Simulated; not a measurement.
Isolated molecules relaxed with PBE0-D4/def2-TZVP; ΔE leaves out vibrations. CBS: MP2 limit from def2 TZ/QZ plus the TZ coupled-cluster correction, frozen cores. This one scheme is used for every species. DFT in def2-TZVPP. B3LYP here is the variant with VWN-RPA as its local correlation; programs differ in this. One conformer a species, not always the lowest.

Reaction (substitution at a C–O bond): `[OH][AlH][O]CF` + `O[SiH2][SiH3]` → `FCO[SiH2][SiH3]` + `[OH][AlH][OH]`

Question: Is it downhill or uphill in electronic energy at CCSD(T)/CBS, and by how much? (Best estimate.)

Answer: Computed: Uphill: ΔE = +5.7 kJ/mol.

Question: What do these levels give: PBE0, B3LYP, CCSD/def2-TZVPP, HF/def2-QZVPP, SCS-MP2/def2-QZVPP, HF/CBS(def2)? (Best estimate.)

Answer: Computed: PBE0 9.8, B3LYP 10.5, CCSD/def2-TZVPP 7.1, HF/def2-QZVPP 11.8, SCS-MP2/def2-QZVPP 6.1, HF/CBS(def2) 11.8 kJ/mol.

Largest T1 diagnostic among the species: 0.013.

In def2-TZVPP, CCSD(T) changes the Hartree–Fock value by −5.7 kJ/mol (the triples alone add −0.8 kJ/mol) and MP2 changes it by −6.6 kJ/mol.

Wall times of runs on species here (6 to 12 atoms): PBE0-D4/def2-TZVPP single point (4 runs), 0.45 to 3.4 s each; PBE0-D4/def2-TZVP vibrational analysis (3 runs), 11 s to 2.4 min each. They ran on 2 to 4 threads of various AMD EPYC, Arm Neoverse and Intel Xeon processors. The hosts were shared, and the program was a development build.
